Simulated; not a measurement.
The radium ion Ra36+, configuration [Kr] 4d10 4f6 (the NIST ground configuration). Method: Dirac Kohn-Sham, HCTH/407, spin-unpolarised, spherical densities, finite nucleus; open shells fill j = l - 1/2 first; Fermi nuclear charge, rms radius 5.7211 fm; computed with a radial shooting solver on a logarithmic mesh with Libxc functionals.

Normalised radial functions P(r) = r R(r) (large component), r in bohr:

r,4d3/2,4f7/2
0.001395,0.0003,0.0000
0.001816,0.0005,0.0000
0.002346,0.0009,0.0000
0.00303,0.0016,0.0000
0.003914,0.0029,0.0000
0.005056,0.0052,0.0000
0.006531,0.0097,0.0001
0.008437,0.0178,0.0002
0.0109,0.0328,0.0004
0.01419,0.0609,0.0011
0.01833,0.1090,0.0027
0.02368,0.1901,0.0067
0.03059,0.3192,0.0162
0.03951,0.5089,0.0373
0.05104,0.7549,0.0825
0.06593,1.0138,0.1722
0.08517,1.1784,0.3358
0.1109,1.0734,0.6128
0.1433,0.5525,0.9908
0.1851,-0.3574,1.4178
0.239,-1.3379,1.7527
0.3088,-1.8922,1.8177
0.3989,-1.7338,1.5247
0.5152,-1.0778,0.9821
0.6656,-0.4340,0.4502
0.8667,-0.0986,0.1279
1.119,-0.0118,0.0209
1.446,-0.0006,0.0016
1.868,0.0000,0.0000

4d3/2: eigenvalue -1826.4 eV, 1 radial node at r = 0.169 bohr, <r> = 0.349 bohr, 90 % of the charge inside 0.512 bohr. 4f7/2 (empty): eigenvalue -1488.6 eV, 0 radial nodes, <r> = 0.337 bohr, 90 % of the charge inside 0.508 bohr.

Time and hardware: the run behind this needed 0.18 s (wall time) on one thread (processor not recorded).
